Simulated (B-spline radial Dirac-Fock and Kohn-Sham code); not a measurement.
# Scattering functions of Lr⁷²⁺

System: Lr⁷²⁺ in the configuration [Ar] 3d10 4s2 4p1.

Calculated with a B-spline atomic structure program, using configuration-average Dirac-Fock orbitals. f₀ is the Fourier transform of the spherical electron density, S the Waller-Hartree incoherent function, and s = sin θ/λ. The electron scattering factor follows from the Mott-Bethe formula f_e = 0.023934 Å⁻¹·(Z − f₀)/s².

| s (Å⁻¹) | f₀ | S | f_e (Å) |
| --- | --- | --- | --- |
| 0 | 31.000 | 0.000 | – |
| 0.04 | 30.994 | 0.007 | 1077.123 |
| 0.05 | 30.990 | 0.011 | 689.392 |
| 0.07 | 30.981 | 0.021 | 351.776 |
| 0.09 | 30.969 | 0.035 | 212.840 |
| 0.11 | 30.953 | 0.052 | 142.510 |
| 0.14 | 30.924 | 0.083 | 88.014 |
| 0.17 | 30.888 | 0.123 | 59.721 |
| 0.21 | 30.829 | 0.187 | 39.169 |
| 0.27 | 30.719 | 0.306 | 23.731 |
| 0.33 | 30.582 | 0.453 | 15.916 |
| 0.42 | 30.328 | 0.722 | 9.860 |
| 0.52 | 29.981 | 1.083 | 6.463 |
| 0.66 | 29.389 | 1.679 | 4.045 |
| 0.82 | 28.578 | 2.460 | 2.649 |
| 1.03 | 27.336 | 3.583 | 1.707 |
| 1.29 | 25.603 | 5.025 | 1.113 |
| 1.62 | 23.250 | 6.816 | 0.727 |
| 2.02 | 20.407 | 8.844 | 0.484 |
| 2.54 | 17.030 | 11.245 | 0.319 |
| 3.18 | 13.575 | 13.842 | 0.212 |
| 3.98 | 10.313 | 16.549 | 0.140 |
| 4.99 | 7.604 | 19.346 | 0.092 |

f₀ starts at the number of electrons, 31, and has fallen to half at s ≈ 2.82 Å⁻¹. The sum of ⟨r²⟩ over the electrons is 0.5276 bohr². For an ion f_e diverges as s goes to zero, because of the net charge.
